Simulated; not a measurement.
Reactions of `F[SiH2]N[SiH2]Cl`.

Calculated with an electronic-structure code (gas phase, PBE0-D4/def2-TZVP geometries, no zero-point term in ΔE). CCSD(T)/CBS is the MP2 limit (def2-TZVPP, def2-QZVPP) plus CCSD(T) − MP2 in def2-TZVPP, frozen cores. This one scheme is used for every species. Functionals use def2-TZVPP. For Br, Mg outer-core shells are correlated without core-valence functions, which leaves a few kJ/mol of doubt a bond. Scalar relativity is left out up to krypton. Each species was taken in one conformer, which may not be the lowest.

```
                                                                   reaction  ωB97M-V (kcal/mol)
                `F[SiH2]N[SiH2]Cl` + `BNCC` → `BN(CC)[SiH2]Cl` + `N[SiH2]F`                 4.4
          `F[SiH2]N[SiH2]Cl` + `CC1=COC1` → `C[SiH2]N[SiH2]Cl` + `FC1=COC1`                50.4
        `F[SiH2]N[SiH2]Cl` + `C[SiH2]Br` → `Cl[SiH2]Br` + `C[SiH2]N[SiH2]F`                 3.7
`F[SiH2]N[SiH2]Cl` + `BN(C)[SiH2]Cl` → `CN([SiH2]Cl)[SiH2]Cl` + `BN[SiH2]F`                 1.6
              `F[SiH2]N[SiH2]Cl` + `CB(O)O` → `OB(O)[SiH2]F` + `CN[SiH2]Cl`                43.9
                    `F[SiH2]N[SiH2]Cl` + CH₃NH₂ → `CN[SiH2]Cl` + `N[SiH2]F`                -0.6
                    `F[SiH2]N[SiH2]Cl` + `CNP` → `F[SiH2]NP` + `CN[SiH2]Cl`                -0.3
  `F[SiH2]N[SiH2]Cl` + `C[O][Mg][Br]` → `CO[SiH2]N[SiH2]F` + `[Cl][Mg][Br]`               -19.3
  `F[SiH2]N[SiH2]Cl` + `O[SiH](O)CCl` → `ClC[SiH2]Cl` + `O[SiH](O)N[SiH2]F`                -2.5
  `F[SiH2]N[SiH2]Cl` + `CO[SiH](F)SC` → `CO[SiH](F)S[SiH2]Cl` + `CN[SiH2]F`                 6.4
```

**Question.** Give the CCSD(T)/CBS values in the same order. (Estimate.)

**Answer.** The program gave: 4.2, 52.9, 3.7, 1.7, 43.8, -0.1, -0.3, -18.4, -2.3, 6.7 kcal/mol.

Largest T1 diagnostic: 0.013, for `FC1=COC1`.

Wall times of runs on species here (3 to 15 atoms): PBE0-D4/def2-TZVPP single point (28 runs), 1.1 to 14 s each on 2 to 4 threads, plus one NVIDIA H100 GPU for 6 of the runs; PBE0-D4/def2-TZVP vibrational analysis (19 runs), 22 s to 4.1 min each on 2 to 4 threads. They ran on various AMD EPYC, Arm Neoverse and Intel Xeon processors (where recorded). Some hosts and some GPUs were shared, and the program was a development build.
